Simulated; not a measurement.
Exchange energies: the exact (Fock) value of the Kohn-Sham orbitals and density-functional approximations, as 100 (|E| - |E exact|)/|E exact|, negative where the magnitude is too small. Species: Br31+ [He] 2s2; Li [He] 2s1; Hg [Hg]. All-electron calculation, non-relativistic Kohn-Sham, exchange-only B88, spin-polarised, spherical densities, point nucleus. Program: a radial shooting solver on a logarithmic mesh with Libxc functionals. Every spin shell is full or empty, so the densities are truly spherical. Functionals are evaluated on that one density, not self-consistently.

functional          Br31+        Li        Hg
exact (hartree)  -28.0717  -1.76993  -345.000
LDA                -12.40    -13.51     -3.77
B88                 -0.08     -0.10     +0.09
revPBE              +0.26     +0.30     -0.23
RPBE                +0.57     +0.62     -0.20
PW91                -0.57     -0.76     +0.08
PW86                +0.76     +0.71     -0.36
OPTX                0.00     +0.08     +1.92
AM05                -9.81    -10.46     -3.58
B86b                -0.04     -0.17     +0.03
G96                 -0.02     +0.05     +0.49
revTPSS             +0.34     +0.35     -0.87
SCAN                -0.46     +0.17     +0.08
r2SCAN              -0.56     +0.15     -0.16
MS2                 +0.54     +0.63     -0.64
MVS                 -0.80     +0.13     +0.09

Run times: 3 timed runs behind this took 0.09 to 0.34 s of wall time each, on one thread (processor not recorded).
